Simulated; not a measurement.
Pu III, configuration [Rn] 5f6. Method: Dirac Kohn-Sham, PBE, spin-unpolarised, spherical densities, finite nucleus; open shells are shared between the two j in proportion to 2j + 1; Fermi nuclear charge, rms radius 5.8948 fm; computed with a radial shooting solver on a logarithmic mesh with Libxc functionals.

Unscreened Slater integrals over Kohn-Sham orbitals (hartree). Large and small components are both included.

| integral | value |
|---|---|
| F0(5f7/2,5f7/2) | 0.65155 |
| F2(5f7/2,5f7/2) | 0.31447 |
| F4(5f7/2,5f7/2) | 0.20211 |
| F6(5f7/2,5f7/2) | 0.14722 |
| F0(5f7/2,5f5/2) | 0.66220 |
| F2(5f7/2,5f5/2) | 0.32017 |
| F4(5f7/2,5f5/2) | 0.20597 |
| G2(5f7/2,5f5/2) | 0.31979 |
| G4(5f7/2,5f5/2) | 0.20578 |
| G6(5f7/2,5f5/2) | 0.14998 |
| F0(5f7/2,6p3/2) | 0.54152 |
| F2(5f7/2,6p3/2) | 0.24366 |
| G2(5f7/2,6p3/2) | 0.17244 |
| G4(5f7/2,6p3/2) | 0.12459 |
| F0(5f7/2,6p1/2) | 0.59568 |
| G4(5f7/2,6p1/2) | 0.15827 |
| F0(5f5/2,5f5/2) | 0.67330 |
| F2(5f5/2,5f5/2) | 0.32639 |
| F4(5f5/2,5f5/2) | 0.21025 |
| F0(5f5/2,6p3/2) | 0.54713 |
| F2(5f5/2,6p3/2) | 0.24277 |
| G2(5f5/2,6p3/2) | 0.16708 |
| G4(5f5/2,6p3/2) | 0.12147 |
| F0(5f5/2,6p1/2) | 0.60316 |
| G2(5f5/2,6p1/2) | 0.21939 |
| F0(6p3/2,6p3/2) | 0.49061 |
| F2(6p3/2,6p3/2) | 0.26807 |
| F0(6p3/2,6p1/2) | 0.52306 |
| G2(6p3/2,6p1/2) | 0.26785 |
| F0(6p1/2,6p1/2) | 0.56614 |

Timing: the calculation behind this took 0.21 s of wall time on one thread (processor not recorded).
